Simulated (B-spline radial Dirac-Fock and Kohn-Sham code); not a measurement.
The Yb-like isoelectronic sequence (70 electrons), Z = 101 to 110

These are calculated numbers from a radial B-spline solver; the model is Dirac-Fock energy differences between relaxed states, corrected for Breit and QED terms. Binding energies in eV, tabulated ground configurations ([Xe] 4f14 5d2 throughout). Electron correlation is not included.

```
  ion        1s       3s   4p3/2      5s  outermost level  NIST ionisation energy
Md³¹⁺  146473.7   8385.1  2329.8  1309.5       944.6 (5d)                 958 ± 4
No³²⁺  150205.5   8676.3  2425.3  1375.0       994.3 (5d)                1010 ± 4
Lr³³⁺  154011.5   8974.8  2522.7  1442.2      1045.2 (5d)                1061 ± 5
Rf³⁴⁺  157904.2   9281.4  2622.0  1511.2      1097.2 (5d)                1114 ± 5
Db³⁵⁺  161881.1   9596.2  2723.3  1582.1      1150.5 (5d)                1168 ± 5
Sg³⁶⁺  165944.7   9919.2  2826.5  1654.7      1204.8 (5d)                1223 ± 5
Bh³⁷⁺  170097.8  10250.8  2931.6  1729.2      1260.3 (5d)                1280 ± 4
Hs³⁸⁺  174346.6  10591.4  3038.6  1805.7      1317.0 (5d)                1338 ± 4
Mt³⁹⁺         ?        ?       ?       ?                ?                       ?
Ds⁴⁰⁺  183110.5  11299.2  3258.5  1964.3      1433.8 (5d)                1457 ± 4
```

Task: Fill in the row of Mt³⁹⁺.

Result: 1s 178677.9, 3s 10940.5, 4p3/2 3147.6, 5s 1884.0, outermost 1374.8 (5d), NIST 1397 ± 4 eV.

NIST's values are for the lowest levels; a dash marks a value that is missing or belongs to another shell. Their kind here: theoretical. Where a p, d or f shell is open in either ion the computed value averages over both j values and all terms, while the table refers to the lowest levels; that difference holds spin-orbit splitting (largest in heavy or highly charged ions), term energies where several electrons share open shells, and correlation, and it can reach 10 % or more.
